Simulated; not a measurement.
Values are calculated unless marked as measured or tabulated.
Species: Hg17+. Configuration: [Kr] 4d10 4f14 5s1.5 5p1.5 (fractional occupations, a model configuration).

Code: a radial shooting solver on a logarithmic mesh with Libxc functionals. Model: scalar-relativistic Kohn-Sham, SCAN, spin-polarised, spherical densities, finite nucleus; open shells are filled with parallel spins first (spin-orbit coupling, left out, can overturn this in heavy ions); meta-GGA in the generalised Kohn-Sham scheme; Fermi nuclear charge, rms radius 5.4648 fm.

Energy parts (eV):
total: -531105.66
kinetic: 596177.38
electron-nucleus: -1298898.05
Hartree: 181355.60
exchange-correlation: -9740.60

Orbitals (lengths in bohr, moments of r in powers of bohr):
| orbital | occ. | eigenvalue (eV) | <r> | <1/r> |
|---|---|---|---|---|
| 1s up | 1 | -83622.51 | 0.01659 | 97.53 |
| 1s down | 1 | -83622.02 | 0.01659 | 97.53 |
| 2s up | 1 | -15162.56 | 0.06989 | 22.91 |
| 2s down | 1 | -15162.25 | 0.06989 | 22.91 |
| 2p up | 3 | -13126.82 | 0.06326 | 20.29 |
| 2p down | 3 | -13126.39 | 0.06326 | 20.29 |
| 3s up | 1 | -3893.550 | 0.1804 | 8.504 |
| 3s down | 1 | -3893.293 | 0.1804 | 8.503 |
| 3p up | 3 | -3301.876 | 0.1819 | 7.732 |
| 3p down | 3 | -3301.547 | 0.1819 | 7.731 |
| 3d up | 5 | -2678.271 | 0.1650 | 7.262 |
| 3d down | 5 | -2677.863 | 0.1650 | 7.262 |
| 4s up | 1 | -1147.029 | 0.3979 | 3.652 |
| 4s down | 1 | -1146.607 | 0.3980 | 3.649 |
| 4p up | 3 | -951.4392 | 0.4230 | 3.302 |
| 4p down | 3 | -951.0524 | 0.4228 | 3.301 |
| 4d up | 5 | -718.3015 | 0.4443 | 2.973 |
| 4d down | 5 | -717.6243 | 0.4435 | 2.976 |
| 4f up | 7 | -459.8735 | 0.4634 | 2.601 |
| 4f down | 7 | -458.6713 | 0.4609 | 2.611 |
| 5s up | 1 | -457.6593 | 0.8263 | 1.657 |
| 5s down | 0.5 | -451.1395 | 0.8250 | 1.664 |
| 5p up | 1.5 | -394.9308 | 0.8979 | 1.500 |

The highest occupied level is 5p up at -394.93 eV. Spin moment in Bohr magnetons: 2. The spin density at the nucleus is 1092 e/bohr^3 (1s 0, 2s 2, 3s 10, 4s 18, 5s 1062). The density falls to 0.001 e/bohr^3 at r = 1.82 bohr. The electron density at the nucleus is 2.499e+06 e/bohr^3 (large components only).

Run on one thread of a shared host, so times are rough (Arm Neoverse V2): 0.23 s of CPU time, 0.23 s wall, 12 iterations on 2189 mesh points.

Empty levels of this run are not shown, since the potential may be unsettled where no density lies.
